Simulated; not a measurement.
Coupled-cluster diagnostics for W(NH)2(OSiMe3)2 (C₆H₂₀N₂O₂Si₂W).

Geometry of the singlet (PBE-D4/def2-SVP):

```xyz
33

W    -1.131   -0.173    0.932
N    -0.466   -1.817    0.802
H    -0.490   -2.813    1.036
N    -2.567   -0.161    1.963
H    -3.330   -0.455    2.573
O    -1.615    0.390   -0.821
Si   -1.673   -0.252   -2.405
C     0.037   -0.927   -2.817
C    -2.156    1.173   -3.534
C    -2.965   -1.622   -2.412
H     0.060   -1.396   -3.822
H     0.329   -1.693   -2.068
H     0.799   -0.121   -2.795
H    -1.409    1.991   -3.480
H    -2.224    0.840   -4.591
H    -3.141    1.591   -3.241
H    -2.678   -2.423   -1.699
H    -3.957   -1.231   -2.106
H    -3.070   -2.079   -3.418
O     0.203    0.936    1.716
Si    1.848    0.826    2.167
C     2.825    0.303    0.642
C     1.980   -0.466    3.531
C     2.350    2.536    2.767
H     2.713    1.046   -0.174
H     2.454   -0.675    0.270
H     3.907    0.199    0.865
H     1.606   -1.444    3.164
H     3.029   -0.600    3.867
H     1.370   -0.174    4.411
H     2.219    3.291    1.964
H     1.729    2.847    3.631
H     3.414    2.552    3.083
```

In the def2 sets W takes a core potential; there is no spin–orbit coupling. Correlated methods freeze 20 core orbitals; core or outer-core shells of W are correlated, in sets that lack core-valence functions.

(1) Estimate the CCSD(T) correlation energy, the shares of MP2 and (T), T1 and the reference's ⟨S²⟩ for: charge 0, singlet, own geometry in def2-SVP; and the rough time on 2 threads of AMD EPYC 7R13 on a shared host and a share (18 GiB) of an NVIDIA H100 80GB HBM3.

## Answers

(1) 
| state | basis | correlation (eV) | MP2 share (%) | (T) share (%) | T1 | ⟨S²⟩ (pure) | wall time |
| --- | --- | --- | --- | --- | --- | --- | --- |
| charge 0, singlet, own geometry | def2-SVP | -63.240 | 93.4 | 3.8 | 0.016 | 0.00 (0.00) | 26 s |
Customary marks for T1 are 0.02 (closed shells), 0.045 (open shells) and about 0.05 (3d metals). T1 stays under 0.02 throughout.
